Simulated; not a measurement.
Rf7+, configuration [Rn] 5f11 (the NIST ground configuration).

Method: scalar-relativistic Kohn-Sham, SCAN, spin-polarised, spherical densities, finite nucleus; open shells are filled with parallel spins first (spin-orbit coupling, left out, can overturn this in heavy ions); meta-GGA in the generalised Kohn-Sham scheme; Fermi nuclear charge, rms radius 5.95 fm (estimated from 0.836 A^(1/3) + 0.57 fm); computed with a radial shooting solver on a logarithmic mesh with Libxc functionals.

Energy parts (hartree):
total: -38454.3736
kinetic: 48103.9509
electron-nucleus: -99619.2532
Hartree: 13650.7806
exchange-correlation: -589.8520

Orbitals (lengths in bohr, moments of r in powers of bohr; <r^-3> diverges for s and p1/2):
orbital	occ.	eigenvalue (hartree)	<1/r>	<r>	<r^-3>	<r^4>
1s up	1	-5802.992	156.3	0.01124	-	9.869e-08
1s down	1	-5802.992	156.3	0.01124	-	9.869e-08
2s up	1	-1145.046	36.96	0.04710	-	0.00001261
2s down	1	-1145.044	36.96	0.04710	-	0.00001261
2p up	3	-902.8692	28.36	0.04576	81720	0.00001338
2p down	3	-902.8675	28.36	0.04576	81720	0.00001338
3s up	1	-303.6588	13.41	0.1221	-	0.0004439
3s down	1	-303.6408	13.41	0.1221	-	0.0004439
3p up	3	-238.0408	11.05	0.1294	20850	0.0005948
3p down	3	-238.0191	11.05	0.1294	20850	0.0005947
3d up	5	-191.5774	10.07	0.1188	2026	0.0004710
3d down	5	-191.5569	10.07	0.1188	2026	0.0004710
4s up	1	-85.95954	5.872	0.2613	-	0.008457
4s down	1	-85.94433	5.871	0.2614	-	0.008458
4p up	3	-64.59543	4.971	0.2872	5847	0.01269
4p down	3	-64.58264	4.970	0.2872	5845	0.01268
4d up	5	-46.80308	4.470	0.2967	530.8	0.01555
4d down	5	-46.78709	4.470	0.2967	530.7	0.01553
4f up	7	-29.34343	4.123	0.2850	123.3	0.01513
4f down	7	-29.31731	4.123	0.2850	123.3	0.01510
5s up	1	-23.36817	2.734	0.5256	-	0.1319
5s down	1	-23.27864	2.741	0.5247	-	0.1312
5p up	3	-16.44431	2.308	0.5971	1559	0.2247
5p down	3	-16.33173	2.313	0.5965	1566	0.2245
5d up	5	-10.16851	1.965	0.6795	123.2	0.4023
5d down	5	-10.05371	1.965	0.6800	123.3	0.4059
5f up	7	-4.34999	1.506	0.8616	18.83	1.272
5f down	4	-4.25428	1.499	0.8672	18.64	1.319
6s up	1	-6.33442	1.222	1.098	-	2.500
6s down	1	-6.30425	1.214	1.103	-	2.538
6p up	3	-4.52813	0.9804	1.322	299.6	5.264
6p down	3	-4.50867	0.9792	1.324	298.7	5.293

The highest occupied level is 5f down at -115.76 eV. Spin moment in Bohr magnetons: 3. The spin density at the nucleus is -22.3 e/bohr^3 (1s 0.2, 2s -6.9, 3s -27.9, 4s 30.6, 5s -134.2, 6s 116.0).

The calculation behind this needed 0.39 s of wall time on one thread (processor not recorded).
